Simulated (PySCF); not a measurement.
Someone meant to run B3LYP/cc-pVDZ, IEF-PCM(water) (PySCF) on C₂H₆, charge +1, doublet, geometry from GFN2-xTB (a state made from the parent by changing its charge; the spin is typed, not shown lowest).

The PySCF input:
```python
from pyscf import gto, scf, dft, solvent

mol = gto.M(
    atom='''
C    -0.718112    0.139193   -0.027591
C     0.718112   -0.139193    0.027591
H    -1.254864   -0.576704   -0.687777
H    -0.966643    1.166859   -0.287979
H    -1.236980   -0.168413    0.906546
H     0.966643   -1.166859    0.287979
H     1.254864    0.576704    0.687777
H     1.236980    0.168413   -0.906546
''',
    basis='cc-pvdz',
    charge=1,
    spin=1,
    verbose=4,
)

mf = dft.UKS(mol)
mf.xc = 'b3lyp'
mf.PCM()
mf.kernel()
```

Output, abridged:

```
PySCF version 2.14.0

[INPUT] verbose = 4
[INPUT] num. atoms = 8
[INPUT] num. electrons = 17
[INPUT] charge = 1
[INPUT] spin (= nelec alpha-beta = 2S) = 1
[INPUT] symmetry False subgroup None
[INPUT] Mole.unit = angstrom
[INPUT] Symbol           X                Y                Z      unit          X                Y                Z       unit  Magmom
[INPUT]  1 C     -0.718112000000   0.139193000000  -0.027591000000 AA   -1.357035006764   0.263036648457  -0.052139433503 Bohr   0.0
[INPUT]  2 C      0.718112000000  -0.139193000000   0.027591000000 AA    1.357035006764  -0.263036648457   0.052139433503 Bohr   0.0
[INPUT]  3 H     -1.254864000000  -0.576704000000  -0.687777000000 AA   -2.371349283576  -1.089812614941  -1.299710164775 Bohr   0.0
[INPUT]  4 H     -0.966643000000   1.166859000000  -0.287979000000 AA   -1.826690530228   2.205043935984  -0.544201439626 Bohr   0.0
[INPUT]  5 H     -1.236980000000  -0.168413000000   0.906546000000 AA   -2.337553421564  -0.318254445816   1.713123659320 Bohr   0.0
[INPUT]  6 H      0.966643000000  -1.166859000000   0.287979000000 AA    1.826690530228  -2.205043935984   0.544201439626 Bohr   0.0
[INPUT]  7 H      1.254864000000   0.576704000000   0.687777000000 AA    2.371349283576   1.089812614941   1.299710164775 Bohr   0.0
[INPUT]  8 H      1.236980000000   0.168413000000  -0.906546000000 AA    2.337553421564   0.318254445816  -1.713123659320 Bohr   0.0

nuclear repulsion = 42.7158463946024
number of shells = 28
number of NR pGTOs = 94
number of NR cGTOs = 58
basis = cc-pvdz
ecp = {}

******** <class 'pyscf.dft.uks.UKS'> ********
method = UKS
initial guess = minao
damping factor = 0
level_shift factor = 0
DIIS = <class 'pyscf.scf.diis.CDIIS'>
diis_start_cycle = 1
diis_space = 8
diis_damp = 0
SCF conv_tol = 1e-09
SCF conv_tol_grad = None
SCF max_cycles = 50
direct_scf = True
direct_scf_tol = 1e-13
number electrons alpha = 9  beta = 8
XC library pyscf.dft.libxc version 7.1.2
    S. Lehtola, C. Steigemann, M. J. T. Oliveira, and M. A. L. Marques,  SoftwareX 7, 1–5 (2018)
XC functionals = b3lyp
    P. J. Stephens, F. J. Devlin, C. F. Chabalowski, and M. J. Frisch,  J. Phys. Chem. 98, 11623 (1994)
radial grids:
    Treutler-Ahlrichs [JCP 102, 346 (1995); DOI:10.1063/1.469408] (M4) radial grids

becke partition: Becke, JCP 88, 2547 (1988); DOI:10.1063/1.454033
pruning grids: <function nwchem_prune>
grids dens level: 3
symmetrized grids: False
atomic radii adjust function: <function treutler_atomic_radii_adjust>
small_rho_cutoff = 0
Set gradient conv threshold to 3.16228e-05
tot grids = 87088
init E= -79.7472859722305

cycle= 1 E= -79.396601938918  delta_E= 0.351  |g|= 0.101  |ddm|= 1.62
cycle= 2 E= -79.4028346830236  delta_E= -0.00623  |g|= 0.0412  |ddm|= 0.167
cycle= 3 E= -79.4035444518005  delta_E= -0.00071  |g|= 0.0219  |ddm|= 0.0474
cycle= 4 E= -79.4038060724747  delta_E= -0.000262  |g|= 0.00298  |ddm|= 0.0175
cycle= 5 E= -79.4038130200755  delta_E= -6.95e-06  |g|= 0.000584  |ddm|= 0.00372
cycle= 6 E= -79.4038134497997  delta_E= -4.3e-07  |g|= 9.55e-05  |ddm|= 0.0011
cycle= 7 E= -79.4038134640523  delta_E= -1.43e-08  |g|= 1.4e-05  |ddm|= 0.000203
cycle= 8 E= -79.4038134642848  delta_E= -2.32e-10  |g|= 4.24e-06  |ddm|= 2.29e-05
Extra cycle  E= -79.4038134642992  delta_E= -1.45e-11  |g|= 1.83e-06  |ddm|= 5.41e-06
converged SCF energy = -79.4038134642992  <S^2> = 0.7534893  2S+1 = 2.0034863
```

Diagnose this run.

mf.PCM() returns a new object, which wasn't kept. The run ends without an error, but with the wrong result: -79.40381 Eh against -79.51278 Eh for the correct input (68.4 kcal/mol). Mend: mf = mf.PCM().
```diff
 mf.xc = 'b3lyp'
-mf.PCM()
+mf = mf.PCM()
+mf.with_solvent.method = 'IEF-PCM'
+mf.with_solvent.eps = 78.3553
 mf.kernel()
```
